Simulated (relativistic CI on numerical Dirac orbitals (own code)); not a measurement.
# What each ingredient does to the levels of Lr102+

Base calculation: Dirac-Coulomb-Breit CI, KLI orbitals optimised for each configuration, QED by a radiative potential.

Configurations in the expansion: 1s, 2s, 2p, 3s, 3p, 3d, 4s, 4p, 4d, 4f, 5s, 5p, 5d, 5f, 5g, 6s, 6p, 6d. Levels of other configurations are missing.

Variants: (1) QED terms removed; (2) non-relativistic limit. Shifts of the energy above 1s ²S1/2, in eV, for the lowest level and the first level of each name with at least 55 % of one term (blank where a level changes its place among those of its configuration and J or its character, or is not in the variant):

```
    Level    Base  Δ(1)    Δ(2)
 1s ²S1/2       0     0       0
2p ²P°1/2  127458  +373  -19226
 2s ²S1/2  127627  +315  -19393
2p ²P°3/2  135488  +377  -27256
3p ²P°1/2  153681  +391  -25402
 3s ²S1/2  153731  +373  -25450
 3d ²D3/2  156071  +396  -27792
3p ²P°3/2  156077  +391  -27798
 3d ²D5/2  156631  +395  -28351
4p ²P°1/2  162485  +394  -27189
 4s ²S1/2  162505  +387  -27209
 4d ²D3/2  163475  +396  -28180
4p ²P°3/2  163478  +394  -28182
4f ²F°5/2  163714  +397  -28418
 4d ²D5/2  163714  +396  -28418
4f ²F°7/2  163825  +396  -28529
5p ²P°1/2  166409  +395  -27865
 5s ²S1/2  166419  +392  -27875
 5d ²D3/2  166908  +396  -28364
5p ²P°3/2  166909  +395  -28365
5f ²F°5/2  167030  +397  -28486
 5d ²D5/2  167030  +396  -28487
```

Cost: 3 timed runs behind this took 0.21 to 1.5 s of wall time each, on one thread (processor not recorded).
